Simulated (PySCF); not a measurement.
# Finite-field polarisability of Mn(2+) (manganese, charge +2)

[Ar] 3d5, high-spin 6S determinant. All numbers are calculated (PySCF 2.14, the spin-free X2C one-electron Hamiltonian (Gaussian nucleus), in aug-cc-pVDZ-DK (7s6p4d2f, 59 functions)). Frozen: [Ar]. Energy changes in a uniform field (μhartree):

```csv
axis,F (au),HF,MP2,CCSD,CCSD(T)
x,0.0078,-99.261,-105.869,-106.674,-107.081
x,0.0156,-397.251,-423.739,-426.972,-428.606
```

**Question.** Derive α along x at CCSD(T) from the two fields.

**Answer.** With ΔE = −αF²/2 − γF⁴/24, α = −(16 ΔE(F) − ΔE(2F))/(6F²) = 3.519 bohr³.

**Question.** And the mean polarisability at each level?

**Answer.** HF 3.262, MP2 3.480, CCSD 3.506, CCSD(T) 3.519 bohr³.

A double-zeta set is small for polarisabilities.
